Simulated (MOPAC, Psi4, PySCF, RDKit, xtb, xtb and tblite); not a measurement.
Two geometries of SMILES C=Cc1ccccc1-c1cccs1, relaxed at GFN2-xTB with one dihedral held; other torsions can differ between them too.

Structure A

```
23

C      1.8012     2.4194    -0.3816
C      1.0977     1.5225     0.2970
C      1.1627     0.0764     0.1027
C      2.3446    -0.5209    -0.3331
C      2.4597    -1.8917    -0.4508
C      1.3867    -2.7043    -0.1199
C      0.2027    -2.1342     0.3007
C      0.0625    -0.7501     0.4001
C     -1.2290    -0.2001     0.7746
C     -1.8571     0.9217     0.3085
C     -3.1327     1.1240     0.8747
C     -3.4679     0.1584     1.7677
S     -2.2373    -1.0286     1.9282
H      1.7301     3.4717    -0.1649
H      2.4492     2.1461    -1.1976
H      0.4329     1.8538     1.0850
H      3.1965     0.1059    -0.5498
H      3.3882    -2.3285    -0.7876
H      1.4726    -3.7782    -0.1937
H     -0.6424    -2.7618     0.5460
H     -1.4324     1.5636    -0.4425
H     -3.7708     1.9530     0.6249
H     -4.3663     0.0634     2.3446
```

Structure B

```
23

C      1.8484     2.3970    -0.4141
C      1.1001     1.5363     0.2572
C      1.1462     0.0820     0.0569
C      2.3470    -0.5857     0.2755
C      2.4303    -1.9628     0.1940
C      1.2934    -2.7022    -0.0889
C      0.0908    -2.0579    -0.2957
C     -0.0078    -0.6675    -0.2280
C     -1.2916    -0.0329    -0.4664
C     -1.5725     1.1953    -0.9983
C     -2.9539     1.4619    -1.0930
C     -3.7179     0.4400    -0.6303
S     -2.7664    -0.8781    -0.0791
H      1.7940     3.4585    -0.2404
H      2.5565     2.0673    -1.1569
H      0.3654     1.8867     0.9728
H      3.2245    -0.0035     0.5177
H      3.3745    -2.4584     0.3642
H      1.3441    -3.7793    -0.1459
H     -0.7976    -2.6321    -0.5174
H     -0.8146     1.8759    -1.3402
H     -3.3578     2.3764    -1.4897
H     -4.7865     0.3727    -0.5797
```

Problem. Which is lower in energy at the level Psi4 with B3LYP-D3(BJ)/def2-SVP // GFN2-xTB, and by how much?

Solution. A is lower, by 1.60 kcal/mol (dihedral C1–C2–C3–C4: 30° in A, 60° in B).

E(B) − E(A) in kcal/mol at the other levels, on the same two geometries: GFN2-xTB (xtb and tblite) 0.85; MMFF94 // GFN2-xTB (RDKit) 0.19; B3LYP/def2-SVP // GFN2-xTB (Psi4) 1.69; PBE/def2-SVP // GFN2-xTB (Psi4) 1.76; PBE-D3(BJ)/def2-SVP // GFN2-xTB (Psi4) 1.70; UFF // GFN2-xTB (RDKit) 1.79; AM1, restricted, heats of formation // GFN2-xTB (MOPAC) 0.78; PM3, restricted, heats of formation // GFN2-xTB (MOPAC) 0.42; GFN1-xTB // GFN2-xTB (xtb) 0.88; restricted B3LYP/6-31G*, spherical d, density fitting // GFN2-xTB (PySCF) 1.63; restricted LDA (SVWN5)/6-31G*, spherical d, density fitting // GFN2-xTB (PySCF) 1.85.
